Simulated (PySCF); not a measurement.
Choosing a molecule for a target property.

All species are isolated and taken at one optimised geometry, non-relativistic unless stated; the electronic structure was computed with PySCF and density fitting.

The conformers computed, where there is a choice (atom-mapped SMILES and torsion angles):
- `[CH3:1][O:2][CH2:3][O:4][CH2:5][S:6]([CH3:7])(=[O:8])=[O:9]`: C1–O2–C3–O4 -68°, O2–C3–O4–C5 -54°, C3–O4–C5–S6 135°, O4–C5–S6–C7 54°
- `[CH3:1][C@@:2]1([CH2:3][NH2:4])[CH2:5][CH2:6][C:7]1=[S:8]`: C1–C2–C3–N4 -60°, H–N4–C3–C2 -58°, H–N4–C3–C2 62°
- `[CH3:1][c:2]1[n:3][n:4][n:5][cH:6][c:7]1[CH:8]([CH3:9])[CH3:10]`: C6–C7–C8–C9 -61°
- `[CH3:1][C:2]([CH3:3])([CH3:4])[c:5]1[n:6][cH:7][n:8][cH:9][n:10]1`: C1–C2–C5–N6 -89°
- `[CH2:1]=[CH:2][CH2:3][NH:4][C:5](=[O:6])[CH:7]([CH3:8])[CH3:9]`: C1–C2–C3–N4 127°, C2–C3–N4–C5 117°, C3–N4–C5–O6 3°, N4–C5–C7–C8 -132°
- `[CH2:1]=[C:2]1[CH2:3][C@H:4]1[C:5]([CH3:6])=[O:7]`: C3–C4–C5–C6 -164°

**Question.** Wanted: HOMO energy above -7 eV (PBE0/pcSseg-1) and dipole moment below 3 D (PBE0/pcSseg-1), at GFN2-xTB geometries. Which candidate meets both?
A. `CC(C)(C)c1ncncn1`
B. `CC(F)F`
C. `C=CCNC(=O)C(C)C`
D. `CC1=C(C(C)C)C=NN=N1`
E. `COCOCS(C)(=O)=O`
F. `C[C@@]1(CN)CCC1=S`

**Answer.** F. Computed values:
```csv
species,HOMO energy,dipole moment
CC(F)F,-9.58 eV,2.23 D
COCOCS(C)(=O)=O,-7.96 eV,4.20 D
CC(C)(C)c1ncncn1,-7.72 eV,0.81 D
C=CCNC(=O)C(C)C,-7.18 eV,3.42 D
CC1=C(C(C)C)C=NN=N1,-6.83 eV,6.12 D
C[C@@]1(CN)CCC1=S,-6.22 eV,2.79 D
```

**Question.** Wanted: HOMO–LUMO gap between 6 eV and 8.7 eV (PBE0/pcSseg-1) and smallest rotational constant below 1 GHz (GFN2-xTB), at GFN2-xTB geometries. Which candidate meets both?
A. `O=C1C[C@@H](F)O1`
B. `CC(F)F`
C. `C[C@@]1(CN)CCC1=S`
D. `CC1=C(C(C)C)C=NN=N1`
E. `C=CCNC(=O)C(C)C`
F. `C=C1C[C@H]1C(C)=O`
G. `COCOCS(C)(=O)=O`

**Answer.** E. Computed values:
```csv
species,HOMO–LUMO gap,smallest rotational constant
C[C@@]1(CN)CCC1=S,4.19 eV,1.203 GHz
CC1=C(C(C)C)C=NN=N1,5.30 eV,0.861 GHz
C=C1C[C@H]1C(C)=O,6.75 eV,1.732 GHz
C=CCNC(=O)C(C)C,7.24 eV,0.687 GHz
O=C1C[C@@H](F)O1,8.41 eV,2.411 GHz
COCOCS(C)(=O)=O,9.02 eV,0.805 GHz
CC(F)F,11.24 eV,5.190 GHz
```

Time and hardware: 8 timed runs behind this (PBE0/pcSseg-1 NMR shielding; inputs of 8 to 22 atoms) took 4.2 s to 1.8 min of wall time each (median 35 s), on one thread of various Arm Neoverse and Intel Xeon processors (where recorded). Some hosts were shared with other jobs, which can slow a run.
